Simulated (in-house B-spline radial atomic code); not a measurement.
Radial electron density of the einsteinium ion Es⁺, [Rn] 5f11 7s1. Method: Dirac-Kohn-Sham AM05, spherical fractional occupations, Fermi nucleus of rms radius 5.85048 fm. Calculated with a radial B-spline atomic code at the basis-set limit.

Columns: r (bohr), 4πr²n(r) (electrons per bohr), bar.

```
0.000202    3.919 #
0.000255    5.547 #
0.000323    7.796 ##
0.000408    10.79 ##
0.000516    14.83 ###
0.000653     20.2 #####
0.000825    27.19 ######
 0.00104    36.09 ########
 0.00132    47.68 ###########
 0.00167    61.76 ##############
 0.00211    78.38 ##################
 0.00266    96.97 ######################
 0.00337      117 ###########################
 0.00426    135.9 ###############################
 0.00539    151.2 ##################################
 0.00681    159.7 ####################################
 0.00861    159.6 ####################################
  0.0109    151.9 ##################################
  0.0138    142.2 ################################
  0.0174    139.9 ################################
   0.022    152.2 ###################################
  0.0278    175.7 ########################################
  0.0352    193.9 ############################################
  0.0444    188.8 ###########################################
  0.0562    166.8 ######################################
   0.071    160.3 ####################################
  0.0898      182 #########################################
   0.114    190.5 ###########################################
   0.144    154.8 ###################################
   0.181    124.9 ############################
   0.229    137.7 ###############################
    0.29    136.7 ###############################
   0.367    89.98 ####################
   0.464    55.02 ############
   0.586    49.75 ###########
   0.741    42.45 ##########
   0.937    28.87 #######
    1.18    18.95 ####
     1.5    11.61 ###
    1.89    5.964 #
    2.39    2.446 #
    3.03   0.9443 
    3.83   0.4067 
    4.84   0.1571 
    6.12  0.04015 
    7.73 0.005686 
    9.78 0.0003705 
    12.4 9.034e-06
```

On this grid the curve has 4 maxima, near 0.00681, 0.0352, 0.114, 0.229 bohr.

The 5f7/2 radial function P(r) = rR(r), positive near the nucleus, with its small component Q(r) (sign convention: Q ≈ (P' + κP/r)/2c):

| r (bohr) | P | Q |
| --- | --- | --- |
| 0.0174 | 0.00133 | -0.0001138 |
| 0.0278 | 0.006652 | -0.000553 |
| 0.0444 | 0.02921 | -0.002338 |
| 0.071 | 0.1061 | -0.008088 |
| 0.114 | 0.2903 | -0.02093 |
| 0.181 | 0.4996 | -0.03481 |
| 0.29 | 0.3633 | -0.03032 |
| 0.464 | -0.3467 | -0.003059 |
| 0.741 | -0.9541 | 0.01612 |
| 1.18 | -0.853 | 0.01292 |
| 1.89 | -0.4445 | 0.004993 |
| 3.03 | -0.1557 | 0.001245 |
| 4.84 | -0.03475 | 0.000207 |
| 7.73 | -0.003432 | 1.652e-05 |

Run time: the run behind this took 3.4 s of wall time on one thread (processor not recorded).
